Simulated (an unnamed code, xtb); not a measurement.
Two isomers of C5H6Br2

We compare a, `C=C/C=C(\Br)CBr`, a singlet, with b, `BrC1(Br)C=CCC1`, a singlet. Both are isolated molecules in the gas phase, relaxed with PBE0-D3(BJ)/def2-SVP; the shapes shown needn't be the lowest conformers.

a (Å):

| atom | x (Å) | y (Å) | z (Å) |
| --- | --- | --- | --- |
| C | 1.1030 | -0.6222 | -1.7582 |
| C | 0.3120 | 0.0997 | -0.9500 |
| C | -0.4343 | -0.4741 | 0.1482 |
| C | -1.2489 | 0.1653 | 1.0099 |
| C | -1.9803 | -0.5210 | 2.1004 |
| Br | -1.5375 | 2.0307 | 0.9156 |
| Br | -1.2416 | -0.1198 | 3.8696 |
| H | 1.6560 | -0.1557 | -2.5764 |
| H | 1.2243 | -1.7016 | -1.6242 |
| H | 0.2104 | 1.1783 | -1.1059 |
| H | -0.3294 | -1.5543 | 0.3048 |
| H | -1.9146 | -1.6096 | 1.9823 |
| H | -3.0321 | -0.2132 | 2.1501 |

b (Å):

```xyz
13

C    -0.7242    0.4692    0.9261
C    -2.0340    0.7101    0.2550
C    -1.9194    0.5222   -1.0648
C    -0.5264    0.1252   -1.4570
C     0.2932    0.4971   -0.2159
Br   -0.7663   -1.3157    1.7783
Br   -0.3332    1.7868    2.3072
H    -2.9414    0.9373    0.8154
H    -2.7486    0.5877   -1.7731
H    -0.1666    0.6277   -2.3683
H    -0.4914   -0.9614   -1.6564
H     0.6472    1.5345   -0.3124
H     1.1620   -0.1439   -0.0211
```

Question: Estimate which is lower in electronic energy at CCSD(T)/def2-SVP + ΔMP2/def2-TZVPP, and by roughly how much.

Answer: The CCSD(T)/def2-SVP + ΔMP2/def2-TZVPP calculation puts structure b lower, by 12.9 kcal/mol.

How the difference moves with the method:

```csv
level,geometry,E(b) − E(a) (kcal/mol),departure from the last row (kcal/mol),"job, with rough time for the two"
GFN2-xTB,GFN2-xTB,−22.5,−9.7,optimisation
HF/STO-3G,GFN2-xTB,−38.4,−25.6,"single point, 0.82 s"
r2SCAN-D4/def2-SVP,GFN2-xTB,−14.0,−1.2,"single point, 6.6 s"
PBE0-D3(BJ)/def2-SVP,PBE0-D3(BJ)/def2-SVP,−16.5,−3.6,"optimisation, 77 s"
HF/def2-SVP,PBE0-D3(BJ)/def2-SVP,−10.1,+2.7,part of the CCSD(T) run
MP2/def2-SVP,PBE0-D3(BJ)/def2-SVP,−17.2,−4.4,part of the CCSD(T) run
CCSD(T)/def2-SVP,PBE0-D3(BJ)/def2-SVP,−14.3,−1.4,single point
CCSD(T)/def2-SVP + ΔMP2/def2-TZVPP,PBE0-D3(BJ)/def2-SVP,−12.9,,"single point, 3.8 min"
```

As drawn, b has 2 C–C in place of 1 C=C. Structure a has no ring, b a 5-membered ring.

None of the levels shown reverses the order. The largest departure from CCSD(T)/def2-SVP + ΔMP2/def2-TZVPP is that of HF/STO-3G, 25.6 kcal/mol. The last row adds to CCSD(T) the change of the MP2 difference between the two basis sets, here +1.4 kcal/mol.

With thermal terms from frequencies at re-optimised GFN2-xTB minima (ideal gas, soft modes damped towards free rotors, one conformer each, 298.15 K, 1 atm): on the last row, ΔE + ΔZPE = −11.1, ΔH = −11.8, ΔG = −10.0 kcal/mol.

The correlated steps freeze 23 core orbitals; the filled d shell of Br is correlated, in a basis made for valence electrons. Programs: unnamed code, xtb 6.7.1; the last row on 4 threads of Arm Neoverse V1 on a shared host.

Wall times with 13 atoms in the input: unnamed code (10 runs), 0.38 to 98 s each. They ran on 4 threads of Arm Neoverse V1. Each time covers all that its run computed. The machines were shared, and the unnamed code was a development build.
